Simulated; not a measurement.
Input file:

```yaml
accuracy: low
crystal:
  lattice:
    - [4.58, 0.0, 0.0]
    - [2.29, 3.966396, 0.0]
    - [0.0, 0.0, 16.382645]
  atoms:
    - { symbol: Be, position: [-0.1666667, 0.3333333, 0.0610402] }
    - { symbol: Be, position: [0.3333333, 0.3333333, 0.0610402] }
    - { symbol: Be, position: [-0.1666667, 0.8333333, 0.0610402] }
    - { symbol: Be, position: [0.3333333, 0.8333333, 0.0610402] }
    - { symbol: Be, position: [0.0, 0.0, 0.1705595] }
    - { symbol: Be, position: [0.5, 0.0, 0.1705595] }
    - { symbol: Be, position: [0.0, 0.5, 0.1705595] }
    - { symbol: Be, position: [0.5, 0.5, 0.1705595] }
    - { symbol: Be, position: [-0.1666667, 0.3333333, 0.2800787] }
    - { symbol: Be, position: [0.3333333, 0.3333333, 0.2800787] }
    - { symbol: Be, position: [-0.1666667, 0.8333333, 0.2800787] }
    - { symbol: Be, position: [0.3333333, 0.8333333, 0.2800787] }
    - { symbol: Be, position: [0.0, 0.0, 0.389598] }
    - { symbol: Be, position: [0.5, 0.0, 0.389598] }
    - { symbol: Be, position: [0.0, 0.5, 0.389598] }
    - { symbol: Be, position: [0.5, 0.5, 0.389598] }
basis:
  ecutwfc: 420.0
kpoints:
  mp_grid: { grid: [3, 3, 1] }
hamiltonian:
  xc: pbe
scf:
  occupations: { method: fermi_dirac, width: 0.05 }
  lower_state_search: "off"
relax:
  f_tol: 0.08
  max_steps: 25
  adjacent_minimum: "off"
  constraints: [{ sites: [0, 1, 2, 3] }]
output:
  write_density: true
  write_potential: true
  elf: true
  volumetric_format: npy
```

Run as:

```bash
$ dft run input.yaml --threads 1 --pin off --max-ram 3072MiB --backend cpu --events-out ev --progress --plain --runs-dir out
```

Hardware: 1 thread of Arm Neoverse V1 (shared host).

**Question.** Roughly how long does this run take, and how much memory?

**Answer.** 11 s, with a peak of 0.42 GiB, for 4 ionic steps.
